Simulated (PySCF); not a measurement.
Several orderings of computed values.

Species are written as SMILES; each is one conformer at its optimised geometry, gas phase (atoms past krypton carry core potentials, spin–orbit coupling is left out); the electronic structure was computed with PySCF and density fitting.

Dipoles, sizes and rotational constants follow the conformer. The torsions of the flexible species, by atom-mapped SMILES:
- `[CH3:1][C:2]#[C:3][Si:4]1([N:5]([CH3:6])[CH3:7])[CH2:8][CH2:9]1`: C3–Si4–N5–C6 -81°
- `[CH2:1]=[C:2]([SiH2:3]/[N:4]=[CH:5]\[CH3:6])[CH:7]1[CH2:8][CH2:9]1`: C1–C2–Si3–N4 11°, C2–Si3–N4–C5 144°, C1–C2–C7–C8 155°
- `[SiH3:1][O:2][SiH2:3][SiH3:4]`: Si1–O2–Si3–Si4 -13°
- `[BH2:1][CH2:2][BH:3][Cl:4]`: B1–C2–B3–Cl4 -110°
- `[CH3:1][N:2]([CH3:3])[C:4](=[O:5])[SiH3:6]`: C1–N2–C4–O5 179°
- `[H]/[N:1]=[CH:2]/[C@@H:3]1[C@@H:4]([F:5])[C:6]12[CH2:7][CH2:8]2`: N1–C2–C3–C4 -147°
- `[CH2:1]=[C:2]([CH3:3])/[CH:4]=[N:5]\[SiH2:6][C:7](=[CH2:8])[CH3:9]`: C1–C2–C4–N5 -38°, C4–N5–Si6–C7 98°, N5–Si6–C7–C8 -1°
- `[CH2:1]=[C:2]1[CH2:3][CH2:4]/[C:5]1=[CH:6]\[CH2:7][SiH2:8][NH2:9]`: C5–C6–C7–Si8 94°, C6–C7–Si8–N9 -53°, H–N9–Si8–C7 -167°, H–N9–Si8–C7 57°
- `[SiH3:1][N:2]([GeH3:3])[CH:4]1[CH2:5][CH2:6]1`: Si1–N2–C4–C5 -131°
- `[CH3:1][CH:2]([CH3:3])[S:4][CH:5]1[CH2:6][CH2:7]1`: C1–C2–S4–C5 65°, C2–S4–C5–C6 70°

The conformers of `N#C[C@@H]1CC[C@@H](F)C1` and `C#C[C@@H]1C[Si@@H](N)C[C@H]1C` aren't listed.

Question: Rank by static isotropic polarisability, lowest first (PBE0/def2-SVPD at PBE0-D3(BJ)/def2-SVP geometries).
A. `C#C[C@@H]1C[Si@@H](N)C[C@H]1C`
B. `[SiH3]O[SiH2][SiH3]`
C. `CC#C[Si]1(N(C)C)CC1`
D. `FC(F)([Si](C)(C)C(F)(F)F)F`
E. `C=C([SiH2]/N=C\C)C1CC1`
F. `N#C[C@@H]1CC[C@@H](F)C1`
G. `[CH3][Zn][C]#N`
H. `ClBCB`

Answer: G (49.3 au), H (55.7 au), F (71.0 au), D (78.4 au), B (88.4 au), A (114.2 au), E (119.4 au), C (122.1 au).

Q: By how much do the two ends of that ranking differ?

A: By 72.8 au, between `CC#C[Si]1(N(C)C)CC1` and `[CH3][Zn][C]#N`.

Question: Rank by HOMO energy, lowest first (PBE0/def2-SVPD at PBE0-D3(BJ)/def2-SVP geometries).
A. `C#C[C@@H]1C[Si@@H](N)C[C@H]1C`
B. `[SiH3]O[SiH2][SiH3]`
C. `CN(C)C(=O)[SiH3]`
D. `CC#[N]->[Zr]([Cl])([Cl])([Cl])([Cl])<-[N]#CC`
E. `C=C([SiH2]/N=C\C)C1CC1`
F. `C([Si](C(F)(F)F)(C)C)(F)(F)F`

Answer: F (-9.46 eV), B (-7.98 eV), D (-7.38 eV), A (-7.25 eV), C (-7.07 eV), E (-6.82 eV).

Q: By how much do the two ends of that ranking differ?

A: By 2.64 eV, between `C=C([SiH2]/N=C\C)C1CC1` and `C[Si](C)(C(F)(F)F)C(F)(F)F`.

Question: Rank by dipole moment, lowest first (PBE0/def2-SVPD at PBE0-D3(BJ)/def2-SVP geometries).
A. `C(=O)(N(C)C)[SiH3]`
B. `BCBCl`
C. `C=C1CC/C1=C\C[SiH2]N`
D. `[SiH3][N]([GeH3])C1CC1`
E. `C12([C@@H]([C@H]1/C=N/[H])F)CC2`
F. `[CH3][Zn][C]#N`
G. `C(=N/[SiH2]C(=C)C)/C(=C)C`
H. `CC#[N]->[Zr]([Cl])([Cl])([Cl])([Cl])<-[N]#CC`

Answer: H (0.35 D), C (0.63 D), D (0.86 D), B (1.34 D), G (2.14 D), E (3.01 D), A (3.72 D), F (4.27 D).

Question: Rank by lowest singlet excitation, lowest first (TDDFT PBE0/def2-SVPD at PBE0-D3(BJ)/def2-SVP geometries).
A. `N#C[C@@H]1CC[C@@H](F)C1`
B. `C#C[C@@H]1C[Si@@H](N)C[C@H]1C`
C. `C=C([SiH2]/N=C\C)C1CC1`
D. `CN(C)C(=O)[SiH3]`

Answer: C (4.17 eV), D (4.85 eV), B (6.38 eV), A (7.62 eV).

Question: Rank by HOMO–LUMO gap, highest first (PBE0/def2-SVPD at PBE0-D3(BJ)/def2-SVP geometries).
A. `[SiH2](C/C=C1\CCC1=C)N`
B. `C[Si](C)(C(F)(F)F)C(F)(F)F`
C. `CN(C)C(=O)[SiH3]`
D. `[H]/N=C/[C@@H]1[C@@H](F)C12CC2`
E. `CC#[N]->[Zr]([Cl])([Cl])([Cl])([Cl])<-[N]#CC`

Answer: B (9.64 eV), D (7.31 eV), C (6.80 eV), E (5.22 eV), A (5.09 eV).

Question: Rank by vertical ionisation energy, lowest first (ΔSCF PBE0/def2-SVPD at PBE0-D3(BJ)/def2-SVP geometries).
A. `BCBCl`
B. `CC#C[Si]1(N(C)C)CC1`
C. `C#C[C@@H]1C[Si@@H](N)C[C@H]1C`
D. `C=C1CC/C1=C\C[SiH2]N`
E. `[SiH3]O[SiH2][SiH3]`
F. `N#C[C@@H]1CC[C@@H](F)C1`
G. `CC(C)SC1CC1`
H. `C=C([SiH2]/N=C\C)C1CC1`

Answer: D (7.75 eV), B (7.92 eV), G (8.27 eV), H (8.40 eV), C (8.92 eV), E (9.85 eV), A (10.76 eV), F (11.33 eV).

Q: Give the two extremes of that set in kJ/mol.

A: `C=C1CC/C1=C\C[SiH2]N`: 747 kJ/mol; `N#C[C@@H]1CC[C@@H](F)C1`: 1093 kJ/mol.

Cost: 15 timed runs behind this (TDDFT PBE0/def2-SVPD; inputs of 7 to 22 atoms) took 13 s to 12 min of wall time each (median 2.8 min), on 1 to 2 threads of various Arm Neoverse and Intel Xeon processors (where recorded). Some hosts were shared, so the times are rough.
